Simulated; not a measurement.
C2H6FInS, SMILES `C[CH2][In]([F])[SH]`. The species carries charge 0 and has multiplicity 1. In: def2 effective core potential. The structure was optimised at the PBE0-D4/def2-TZVP level. It is one conformer, not always the lowest.

```xyz
11

C    -0.468   -0.423   -1.388
C     0.395   -0.941   -0.248
In    0.524    0.371    1.444
F     1.609   -0.213    2.968
S    -0.392    2.502    1.954
H    -0.490   -1.139   -2.216
H    -0.094    0.521   -1.789
H    -1.502   -0.258   -1.077
H     0.024   -1.892    0.143
H     1.426   -1.115   -0.566
H    -1.033    2.589    0.775
```

(1) What is the dipole moment at r2SCAN/def2-TZVPP? (Estimate.)

(2) And with PBE, B3LYP, ωB97M-V? (An estimate is asked.)

(3) Give the Mulliken charges with r2SCAN, PBE, ωB97M-V in def2-TZVPP. (Best estimate.)

Results:

(1) The program gave: 4.48 D, with components (-1.54, -0.94, -4.10) D in this frame, pointing from negative to positive charge.

(2) The program gave: PBE 4.35 D, B3LYP 4.47 D, ωB97M-V 4.38 D.

(3) The program gave:
```json
{"atom": "C1", "r2SCAN": "-0.13", "PBE": "-0.25", "ωB97M-V": "-0.31"}
{"atom": "C2", "r2SCAN": "-0.27", "PBE": "-0.32", "ωB97M-V": "-0.40"}
{"atom": "In3", "r2SCAN": "0.82", "PBE": "0.76", "ωB97M-V": "0.82"}
{"atom": "F4", "r2SCAN": "-0.49", "PBE": "-0.45", "ωB97M-V": "-0.50"}
{"atom": "S5", "r2SCAN": "-0.36", "PBE": "-0.35", "ωB97M-V": "-0.33"}
{"atom": "H6", "r2SCAN": "0.05", "PBE": "0.09", "ωB97M-V": "0.12"}
{"atom": "H7", "r2SCAN": "0.05", "PBE": "0.09", "ωB97M-V": "0.11"}
{"atom": "H8", "r2SCAN": "0.05", "PBE": "0.09", "ωB97M-V": "0.11"}
{"atom": "H9", "r2SCAN": "0.08", "PBE": "0.11", "ωB97M-V": "0.14"}
{"atom": "H10", "r2SCAN": "0.08", "PBE": "0.11", "ωB97M-V": "0.14"}
{"atom": "H11", "r2SCAN": "0.11", "PBE": "0.12", "ωB97M-V": "0.12"}
```

B3LYP here is the variant with VWN-RPA as its local correlation; programs differ in this.

Wall-clock times of runs on this molecule (11 atoms): PBE0-D4/def2-TZVPP single point, 7 s; B97M-V/def2-TZVPP single point, 19 s; wB97M-V/def2-TZVPP single point, 25 s; PBE0-D4/def2-TZVP relaxation, 4.1 min; PBE0-D4/def2-TZVP vibrational analysis, 6.2 min. They ran on 4 threads (processor not recorded). The program was a development build.
